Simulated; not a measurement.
Reactions of GeH$_{8}$Si$_{2}$, SMILES `[SiH3][SiH2][GeH3]`.

Calculated with an electronic-structure code (gas phase, PBE0-D4/def2-TZVP geometries, no zero-point term in ΔE). CCSD(T)/CBS is the MP2 limit (def2-TZVPP, def2-QZVPP) plus CCSD(T) − MP2 in def2-TZVPP, frozen cores. This one scheme is used for every species. Functionals use def2-TZVPP. For Ge outer-core shells are correlated without core-valence functions, which leaves a few kJ/mol of doubt a bond. Scalar relativity is left out up to krypton. Each species was taken in one conformer, which may not be the lowest.

| reaction | HF/CBS(def2) (kJ/mol) | r2SCAN-D4 (kJ/mol) | ωB97X-V (kJ/mol) |
| --- | --- | --- | --- |
| `[SiH3][SiH2][GeH3]` + `C=C[Si](N)(F)OC` → `C=C[Si](N)(F)O[SiH3]` + `C[SiH2][GeH3]` | -207 | -183 | -182 |
| `[SiH3][SiH2][GeH3]` + `NCN` → `NCN[SiH3]` + `[SiH3][GeH3]` | -56 | -31 | -36 |
| `[SiH3][SiH2][GeH3]` + `FC[SiH2][SiH3]` → `FC([SiH3])[SiH2][SiH3]` + `[SiH3][GeH3]` | 21 | 24 | 20 |
| `[SiH3][SiH2][GeH3]` + HCl → `Cl[SiH2][GeH3]` + SiH₄ | -105 | -80 | -84 |
| `[SiH3][SiH2][GeH3]` → `[SiH3][GeH3]` + `[SiH2]` | 215 | 268 | 254 |
| `[SiH3][SiH2][GeH3]` + `N=CO` → `O/C=N/[SiH3]` + `[SiH3][GeH3]` | -60 | -36 | -39 |
| `[SiH3][SiH2][GeH3]` + `N[SiH](N)N` → `N[SiH2][GeH3]` + `N[SiH](N)[SiH3]` | 47 | 50 | 47 |
| `[SiH3][SiH2][GeH3]` + `ClBCl` → `ClB(Cl)[SiH2][GeH3]` + SiH₄ | 21 | 17 | 17 |
| `[SiH3][SiH2][GeH3]` + `O[SiH2]O` → `O[SiH](O)[SiH2][SiH3]` + GeH₄ | 29 | 22 | 22 |
| `[SiH3][SiH2][GeH3]` + `C=N` → `C=N[SiH2][GeH3]` + SiH₄ | -42 | -21 | -23 |

Problem. Give the CCSD(T)/CBS values in the same order. (An estimate is asked.)

Solution. Computed: -192, -37, 20, -82, 244, -38, 50, 15, 27, -23 kJ/mol.

Largest T1 diagnostic: 0.014, for `O/C=N/[SiH3]`.

Wall-clock times of runs on species here (2 to 15 atoms): PBE0-D4/def2-TZVPP single point (25 runs), 0.2 to 5.5 s each on 2 to 4 threads, plus one NVIDIA H100 GPU for 4 of the runs; PBE0-D4/def2-TZVP vibrational analysis (17 runs), 0.9 s to 2.7 min each on 2 to 4 threads. They ran on various AMD EPYC and Arm Neoverse processors (where recorded). Some hosts and some GPUs were shared, and the program was a development build.
